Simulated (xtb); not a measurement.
C₃H₁₀Si₂, SMILES [SiH3][C@H]1C[C@@H]1[SiH3]. All values are semi-empirical tight-binding results from xtb (GFN2-xTB unless named), good for trends rather than for accurate numbers. The structure is a stationary point at GFN2-xTB. The structure was generated by enumeration; whether it is a known compound was not checked.

Optimised geometry:

Bond lengths (Å): Si1–C2 1.880, Si1–H6 1.465, Si1–H7 1.465, Si1–H8 1.465, C2–C3 1.498, C2–C4 1.512, C2–H9 1.086, C3–C4 1.498, C3–H10 1.081, C3–H11 1.081, C4–Si5 1.880, C4–H12 1.086, Si5–H13 1.465, Si5–H14 1.465, Si5–H15 1.465. Angles (°): C2–Si1–H6 109.1, C2–Si1–H7 109.4, C2–Si1–H8 109.1, H6–Si1–H7 109.6, H6–Si1–H8 109.6, H7–Si1–H8 110.0, Si1–C2–C3 120.7, Si1–C2–C4 120.2, Si1–C2–H9 115.3, C3–C2–C4 59.7, C3–C2–H9 114.7, C4–C2–H9 114.9, C2–C3–C4 60.6, C2–C3–H10 118.5, C2–C3–H11 118.2, C4–C3–H10 118.2, C4–C3–H11 118.5, H10–C3–H11 113.2, C2–C4–C3 59.7, C2–C4–Si5 120.2, C2–C4–H12 114.9, C3–C4–Si5 120.7, C3–C4–H12 114.7, Si5–C4–H12 115.3, C4–Si5–H13 109.4, C4–Si5–H14 109.1, C4–Si5–H15 109.1, H13–Si5–H14 109.6, H13–Si5–H15 110.0, H14–Si5–H15 109.6.
Charge 0, spin multiplicity 1.

```json
{
 "point_group_as_xtb_finds_it": "C2",
 "orbital_gap": "5.45 eV",
 "dipole_moment": "0.17 D",
 "zero_point_energy": "67.8 kcal/mol",
 "G − E(el) at 298.15 K (modified RRHO)": "47.7 kcal/mol",
 "static polarisability (D4 model)": "91.5 bohr³",
 "solvation energy, GFN2-xTB/ALPB(water)": "0.8 kcal/mol",
 "solvation energy, GFN2-xTB/ALPB(acetonitrile)": "-2.3 kcal/mol"
}
```

Q: Give the atomic charges and the Wiberg bond orders between heavy atoms. (Estimate from the structure and the level; the computed values follow.)

A: charges (e) Si1 0.44, C2 -0.12, C3 -0.06, C4 -0.12, Si5 0.44, H6 -0.10, H7 -0.10, H8 -0.10, H9 0.00, H10 0.02, H11 0.02, H12 0.00, H13 -0.10, H14 -0.10, H15 -0.10. Bond orders Si1–C2 0.90, C2–C3 0.98, C2–C4 0.96, C3–C4 0.98, C4–Si5 0.90.
